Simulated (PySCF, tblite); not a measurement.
Isomers of C2H8FNSi, one GFN2-xTB conformer each. Single-point energies are computed at PBE0/pcSseg-1 (PySCF, gas phase, no added dispersion term), electronic only.

Question: Rank them by PBE0/pcSseg-1 energy, lowest first (kJ/mol).
A. `[NH2:1][SiH2:2][CH2:3][CH2:4][F:5]` with H–N1–Si2–C3 -48° and 175°, N1–Si2–C3–C4 -175°, Si2–C3–C4–F5 -60°
B. `[CH3:1][C@H:2]([F:3])[SiH2:4][NH2:5]` with C1–C2–Si4–N5 60°, C2–Si4–N5–H 180° and 41°
C. `[CH3:1][CH2:2][Si@H:3]([NH2:4])[F:5]` with C1–C2–Si3–N4 -69°, C2–Si3–N4–H 57° and -161°
D. `[CH3:1][Si:2]([CH3:3])([NH2:4])[F:5]` with C1–Si2–N4–H 70° and -71°
E. `[NH2:1][CH2:2][CH2:3][SiH2:4][F:5]` with H–N1–C2–C3 62° and -56°, N1–C2–C3–Si4 -60°, C2–C3–Si4–F5 72°
F. `[CH3:1][CH2:2][NH:3][SiH2:4][F:5]` with C1–C2–N3–Si4 86°, C2–N3–Si4–F5 49°

Answer: D (0.0), C (60.6), F (125.2), E (185.1), A (269.6), B (277.9).

As drawn, the lowest has an Si–F bond, which the highest lacks. Neighbours about 10 kJ/mol apart or less (N[SiH2]CCF and C[C@H](F)[SiH2]N) can change places with a better method, another conformer or zero-point energy. GFN2-xTB itself gives, in the same order: 68.2, 40.3, 0.0, 111.7, 209.0, 210.6. GFN2-xTB puts CCN[SiH2]F lowest instead; measured from each level's own lowest isomer, the values differ by up to 125.2 kJ/mol (CCN[SiH2]F: 0.0 against 125.2).

Question: Which frontier levels, dipoles and rotational constants go with these structures?

Answer: 
```tsv
SMILES	HOMO (eV, PBE0/pcSseg-1)	LUMO (eV)	dipole (D)	A, B, C (MHz)
C[Si](C)(N)F	-7.36	1.09	2.53	3549, 3421, 3095
CC[Si@H](N)F	-7.54	0.83	2.44	6143, 2563, 2015
CCN[SiH2]F	-7.05	0.66	2.48	7745, 2127, 1988
NCC[SiH2]F	-6.85	0.37	2.09	6055, 2554, 1999
N[SiH2]CCF	-7.29	0.80	1.89	9936, 1823, 1679
C[C@H](F)[SiH2]N	-7.42	0.69	1.25	5344, 2617, 2464
```

Question: What happens when harmonic zero-point energies from GFN2-xTB frequencies are added?

Answer: 
```tsv
SMILES	ZPE (kJ/mol)	electronic (kJ/mol)	with ZPE (kJ/mol)
C[Si](C)(N)F	266.7	0.0	0.0
CC[Si@H](N)F	266.7	60.6	60.6
CCN[SiH2]F	264.1	125.2	122.7
NCC[SiH2]F	264.0	185.1	182.4
N[SiH2]CCF	259.1	269.6	262.1
C[C@H](F)[SiH2]N	258.2	277.9	269.4
```

The zero-point energies span 8.5 kJ/mol. The order is unchanged.

Wall times with 13 atoms in the input: PBE0/pcSseg-1 NMR shielding in PySCF (6 runs), 11 to 53 s each. They ran on one thread of AMD EPYC or Arm Neoverse V2. The times give a sense of scale. The hosts were shared with other jobs, which can slow a run.
